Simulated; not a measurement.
Consider the substitution at a C–C bond: `CC[O][Ga]([CH3])[F]` + `N=CCO` → `COCC=N` + `C[O][Ga]([CH3])[F]`.

Computed with an electronic-structure code on PBE0-D4/def2-TZVP structures; ΔE is electronic, products minus reactants. CCSD(T)/CBS is the MP2 limit (def2-TZVPP, def2-QZVPP) plus CCSD(T) − MP2 in def2-TZVPP, frozen cores. Functionals use def2-TZVPP. For Ga outer-core shells are correlated without core-valence functions, which leaves a few kJ/mol of doubt a bond. Scalar relativity is left out up to krypton. One conformer a species, not always the lowest.

```tsv
level	ΔE (kcal/mol)	difference from CCSD(T)/CBS
r2SCAN-D4	20.3	0.2
PBE0-D4	20.5	0.4
ωB97M-V	19.8	-0.3
B2PLYP	19.1	-1.0
SCS-MP2/def2-TZVPP	18.9	-1.2
CCSD/def2-TZVPP	19.1	-1.0
CCSD(T)/def2-TZVPP	19.3	-0.8
MP2/def2-QZVPP	21.0	0.9
SCS-MP2/def2-QZVPP	19.3	-0.8
HF/CBS(def2)	16.6	-3.5
CCSD(T)/CBS	20.1	0
```

Largest T1 diagnostic among the species: 0.014.

In def2-TZVPP, CCSD(T) changes the Hartree–Fock value by +2.5 kcal/mol (the triples alone add +0.2 kcal/mol) and MP2 changes it by +3.8 kcal/mol.

CCSD(T)/CBS has its own doubt, a few kJ/mol and more with outer-core shells, so smaller differences from it don't rank the levels.

Wall times of runs on species here: PBE0-D4/def2-TZVP vibrational analysis (2 runs), 88 s to 1.7 min each. They ran on 2 threads of AMD EPYC 7R13 or Arm Neoverse V1, plus one NVIDIA H100 GPU for one of the runs. Shared hosts and GPUs; development build.
